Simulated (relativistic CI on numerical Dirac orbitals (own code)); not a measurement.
## Line list: Electric-dipole lines, Md XXVIII

Computed by Dirac-Coulomb-Breit CI, separate exchange-only KLI orbitals for each configuration, a model potential for QED, unscaled Slater integrals (own radial code, finite nucleus).

Configuration list (outside the closed core [Kr] 4d10 4f14): 5s2 5p6 5d6, 5s2 5p6 5d5 5f, 5s2 5p5 5d7, 5s2 5p4 5d8, 5s2 5p6 5d5 6s, 5s2 5p6 5d5 5g, 5s 5p6 5d7, 5s2 5p6 5d5 6p, 5s2 5p6 5d4 5f 6s, 5s2 5p6 5d4 6s2, 5p6 5d8, 5s2 5p6 5d5 6d, 5s2 5p6 5d5 7s, 5s 5p6 5d6 6s, 5s 5p6 5d5 6s2, 5p6 5d7 6s. Levels of other configurations are missing.

```
λ vac (Å)                  Lower                       Upper   A (s⁻¹)  E lower (cm⁻¹)  E upper (cm⁻¹)
   72.933   5s2 5p6 5d6 5D_4 [5]  5s2 5p6 5d5 5f 3H°_5 [175]  5.53e+10          143422         1514535
   73.346   5s2 5p6 5d6 5D_3 [4]  5s2 5p6 5d5 5f 3F°_4 [167]  1.61e+11          138378         1501770
   73.619   5s2 5p6 5d6 5D_4 [5]  5s2 5p6 5d5 5f 3F°_4 [167]  6.80e+10          143422         1501770
   74.013   5s2 5p6 5d6 3G_5 [7]  5s2 5p6 5d5 5f 3H°_5 [175]  8.59e+10          163421         1514535
   74.022   5s2 5p6 5d6 3G_5 [7]  5s2 5p6 5d5 5f 3I°_6 [174]  9.37e+10          163421         1514370
   74.130   5s2 5p6 5d6 5D_3 [4]  5s2 5p6 5d5 5f 3D°_3 [154]  9.71e+10          138378         1487360
   74.180   5s2 5p6 5d6 3H_6 [8]  5s2 5p6 5d5 5f 3I°_6 [174]  7.48e+10          166289         1514370
   74.408   5s2 5p6 5d6 5D_4 [5]  5s2 5p6 5d5 5f 3D°_3 [154]  8.11e+10          143422         1487360
   74.469   5s2 5p6 5d6 5D_4 [5]  5s2 5p6 5d5 5f 5G°_5 [152]  7.53e+10          143422         1486271
   74.549  5s2 5p6 5d6 3D_3 [10]  5s2 5p6 5d5 5f 3H°_4 [176]  1.02e+11          178130         1519529
   74.914   5s2 5p6 5d6 3F_4 [1]   5s2 5p6 5d5 5f 3G°_5 [59]  1.32e+11               0         1334861
   74.989   5s2 5p6 5d6 3H_6 [8]  5s2 5p6 5d5 5f 3L°_7 [166]  1.50e+11          166289         1499821
   75.573   5s2 5p6 5d6 3H_6 [8]  5s2 5p6 5d5 5f 3I°_6 [157]  7.60e+10          166289         1489509
   75.675   5s2 5p6 5d6 3P_2 [2]   5s2 5p6 5d5 5f 3G°_3 [60]  8.73e+10           14555         1335999
   75.759   5s2 5p6 5d6 3H_6 [8]  5s2 5p6 5d5 5f 5G°_5 [152]  8.09e+10          166289         1486271
   76.167   5s2 5p6 5d6 3P_2 [2]   5s2 5p6 5d5 5f 5D°_2 [56]  7.57e+10           14555         1327464
   76.309   5s2 5p6 5d6 3H_6 [8]  5s2 5p6 5d5 5f 3H°_5 [144]  5.87e+10          166289         1476745
   76.614   5s2 5p6 5d6 3F_4 [1]   5s2 5p6 5d5 5f 3F°_4 [54]  8.99e+10               0         1305237
   78.368   5s2 5p6 5d6 3F_4 [1]      5s2 5p5 5d7 3D°_3 [50]  8.56e+10               0         1276034
   81.318   5s2 5p6 5d6 3F_4 [1]      5s2 5p5 5d7 3D°_3 [42]  4.40e+10               0         1229734
```

Terms are leading LS components. Brackets give the number of a level in order of energy, since labels repeat. The list gives strong lines, with weight on those to low levels, without lines whose two gauges differ by over a factor of 2.5, among the lowest 200 of 2842 levels, so that lines to higher ones, which can be the strongest, are missing. Levels whose partners in the same complex of configurations lie outside the list can be far off, and so can their lines. Rates are taken at the computed energies, electric ones in the length gauge.

At this charge energies of transitions that change n are usually good to better than 1 %, and those within a shell (Δn = 0) to a few per cent. Terms inside the open d or f shell come out 10 to 20 % too wide with unscaled integrals.

LS names give the leading component of a level, which can be under half, so a name can repeat, a term be missing and a line seem to break the LS rules.

Run time: the run behind this needed 2.8 s on one thread (processor not recorded).
